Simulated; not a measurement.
Reactions of `CSSC`.

Program: an electronic-structure code. Geometries: PBE0-D4/def2-TZVP. ΔE: electronic, gas phase. CBS: MP2 limit from def2 TZ/QZ plus the TZ coupled-cluster correction, frozen cores. This one scheme is used for every species. Open shells (•) are unrestricted, without spin–orbit coupling. Each species was taken in one conformer, which may not be the lowest.

**Question.** Order these by ΔE at CCSD(T)/CBS, lowest first. (Best estimate.)
A. `CSSC` + `CCS` → `CCSC` + `CSS`
B. `CSSC` + `F[C](F)F`• → `[CH2]SSC`• + `FC(F)F`
C. `CSSC` + `c1cc[nH]c1` → `Cn1cccc1` + `CSS`
D. `CSSC` + `N[Si]O` → `CO[Si]N` + `CSS`

**Answer.** B (-45.7 kJ/mol), A (+7.3 kJ/mol), C (+21.0 kJ/mol), D (+52.7 kJ/mol).

Largest T1 diagnostic: 0.018, for `[CH2]SSC`•.

Wall-clock times of runs on species here: PBE0-D4/def2-TZVP vibrational analysis (11 runs), 11 s to 9.3 min each. They ran on 2 to 4 threads of various AMD EPYC, Arm Neoverse and Intel Xeon processors (where recorded). Some shared hosts; development build.
